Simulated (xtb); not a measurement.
xtb input:

```bash
xtb mol.xyz --gfn 2 --ohess tight --chrg 0 --uhf 1
```
mol.xyz:
```
5

Y      0.01556540     0.41048537     0.05435477
O      1.42472530    -0.10005464    -1.14277147
H      2.00690188     0.53413392    -1.66382302
O     -1.43370035    -0.56164996     1.04438411
H     -2.06645438    -0.15509240     1.66385245
```

Question: Which total energy does the run end on?

Answer: -10.35762 Eh (GFN2-xTB).
